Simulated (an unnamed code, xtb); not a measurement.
**C2H7AlCl2O: 4 structures ranked**

4 gas-phase structures of C2H7AlCl2O, from a drawn sample of its isomers (lower ones may exist). Each was relaxed with GFN2-xTB; where two conformers were screened, the lower at r2SCAN-D4/def2-SVP is listed:

A. `C[O+](C)[AlH-]([Cl])[Cl]`, a singlet
B. `C[OH+][Al-]([CH3])([Cl])[Cl]`, a singlet
C. `C[CH2][Al-]([OH2+])([Cl])[Cl]`, a singlet
D. `CC[OH+][AlH-]([Cl])[Cl]`, a singlet

Question: Estimate their order in r2SCAN-D4/def2-SVP energy at these geometries, lowest first.

Answer: Calculated order at r2SCAN-D4/def2-SVP: C (0.000), B (0.177), D (0.489), A (0.979) eV.

Energies above the lowest of each column, in eV; the last columns are at PBE0-D4/def2-SVP geometries and were run for some of them only (a dash: not run or not comparable):

| structure | GFN2-xTB | HF/STO-3G | r2SCAN-D4/def2-SVP | PBE0-D4/def2-SVP | CCSD(T)/def2-SVP + ΔMP2/def2-TZVPP |
| --- | --- | --- | --- | --- | --- |
| C | 0.958 | 0.244 | 0.000 | 0.000 | 0.000 |
| B | 0.944 | 0.000 | 0.177 | 0.257 | 0.277 |
| D | 0.000 | 0.349 | 0.489 | 0.496 | 0.573 |
| A | 0.203 | 0.541 | 0.979 | – | – |

CCSD(T)/def2-SVP + ΔMP2/def2-TZVPP puts C lowest of those it was run on; GFN2-xTB picks D, HF/STO-3G picks B. Flexible structures stand in one conformer each, not always the lowest. Frequencies (GFN2-xTB) were run for B, C, D alone. The ΔMP2 step shifts differences by up to 0.145 eV, which makes them less sure. ΔMP2 is the change of the MP2 energy from the smaller to the larger basis.

Over these structures GFN2-xTB departs from r2SCAN-D4/def2-SVP by 0.748 eV on average once a common shift is removed. The r2SCAN-D4/def2-SVP energy: about 1.7 s on a shared host (unnamed code, xtb 6.7.1).

Hardware used for the timed run behind this: 2 threads of Intel Xeon 6975P-C (Granite Rapids). The machine was shared, and the unnamed code was a development build.
